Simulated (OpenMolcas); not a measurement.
## Pa4+: moving the ligands

Pa4+ with 7 ligands (fluoride) in pentagonal bipyramidal coordination (D5h) at 2.28 Å, the axial distance 2.576 Å. A charge of +0.429 e stands 2.8 Å behind each ligand. Ligand basis ANO-RCC-VDZP.

```
Program             : OpenMolcas
Method              : CASSCF
Basis               : ANO-RCC-VDZP [8s7p5d3f1g]
Scalar Hamiltonian  : DKH2, point nucleus
Active space        : 1 electron in 7 orbitals (5f)
State averaging     : 2S+1 = 2 odd, 7 roots
Spin-orbit coupling : state interaction with AMFI integrals over the reference wave functions
```

Runs around this geometry, states. Energies in cm-1 above the lowest state or level, χT in cm3 K/mol.

| R (Å) | Ground state | First state of that spin | First gap with spin-orbit (degeneracies) | Width of lowest J | χT at 300 K |
| --- | --- | --- | --- | --- | --- |
| 2.13 | 2S+1 = 2 | 2447 | 2161 (2, 2) | 2533 | 0.248 |
| 2.28 | 2S+1 = 2 | 1397 | 1188 (2, 2) | 2271 | 0.331 |
| 2.43 | 2S+1 = 2 | 794.9 | 649.0 (2, 2) | 1982 | 0.447 |

Taking the width of the lowest J multiplet as R^-n, n = -ln(1982 / 2533) / ln(2.43 / 2.13) = 1.9 between the shortest and longest distance.

No measured value stands beside these numbers; the geometry is a model, was not optimised and need not be the one that this ion takes.

A state without a sure symmetry label is named by its multiplicity alone.

Time and hardware: 3 timed runs behind this (inputs of 8 atoms) took 62 to 80 s of wall time each, on one thread of various AMD EPYC and Arm Neoverse processors. Launch command: `OMP_NUM_THREADS=1 MOLCAS_MEM=2457 MOLCAS_PROJECT=a pymolcas a.inp > a.log`. The hosts were shared with other jobs.
